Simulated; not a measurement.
Species: the berkelium ion Bk+. Configuration: [Rn] 5f9 7s1 (the NIST ground configuration). Method: Dirac Kohn-Sham, exchange-only PBE, spin-unpolarised, spherical densities, finite nucleus; open shells fill j = l - 1/2 first; Fermi nuclear charge, rms radius 5.82 fm (estimated from 0.836 A^(1/3) + 0.57 fm); computed with a radial shooting solver on a logarithmic mesh with Libxc functionals.

Spin-orbit splittings of the eigenvalues, e(l+1/2) - e(l-1/2), with zeta = 2 splitting/(2l+1) and mean radii in bohr:

| shell | occ. | splitting (eV) | zeta (eV) | <r> j=l-1/2 | <r> j=l+1/2 |
|---|---|---|---|---|---|
| 2p | 6 | 4996 | 3331 | 0.04177 | 0.05270 |
| 3p | 6 | 1167 | 778.1 | 0.1271 | 0.1467 |
| 3d | 10 | 229.4 | 91.75 | 0.1260 | 0.1317 |
| 4p | 6 | 312.4 | 208.2 | 0.2909 | 0.3288 |
| 4d | 10 | 56.34 | 22.54 | 0.3234 | 0.3344 |
| 4f | 14 | 15.33 | 4.380 | 0.3190 | 0.3243 |
| 5p | 6 | 78.56 | 52.37 | 0.6220 | 0.7024 |
| 5d | 10 | 11.68 | 4.673 | 0.7745 | 0.8025 |
| 5f | 9 | 1.441 | 0.4117 | 1.230 | 1.285 |
| 6p | 6 | 12.03 | 8.021 | 1.494 | 1.770 |

The calculation behind this needed 0.26 s (wall time) on one thread (processor not recorded).
